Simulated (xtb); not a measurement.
Input for xtb:
```
$ xtb mol.xyz --gfn 0 --chrg 1 --hess --json

# file mol.xyz
8

F      2.27479348    -0.59279848     0.42279714
C      1.22726971    -0.19312920    -0.16999650
F      1.40767272     0.15677021    -1.38368016
C     -0.02232710    -0.14359112     0.46533909
F     -0.08268116    -0.53174308     1.72323226
C     -1.21246828     0.28832084    -0.13849328
F     -1.27655701     0.68646746    -1.34901993
F     -2.31821091     0.31357021     0.48210449
```

Problem. The geometry is not relaxed with GFN0-xTB (gradient norm 0.082 Eh/bohr), so its Hessian is not taken at a minimum. Predict the harmonic frequencies (imaginary ones negative) that GFN0-xTB (xtb) prints at this geometry.

Solution. 62, 66, 67, 155, 232, 316, 330, 456, 487, 489, 508, 715, 1089, 1132, 1303, 1371, 1383, 1560 cm⁻¹

Problem. Give the partial charges in atom order at the level GFN0-xTB.

Solution. F1 -0.13, C2 0.77, F3 -0.15, C4 0.08, F5 -0.08, C6 0.77, F7 -0.15, F8 -0.13

Problem. Give the zero-point energy that follows from the GFN0-xTB frequencies above, at the same unrelaxed geometry.

Solution. 16.8 kcal/mol

Problem. What is the computed total energy (GFN0-xTB)?

Solution. -23.802530 Ha

Problem. Estimate the HOMO-LUMO gap that GFN0-xTB returns for this input.

Solution. 2.43 eV
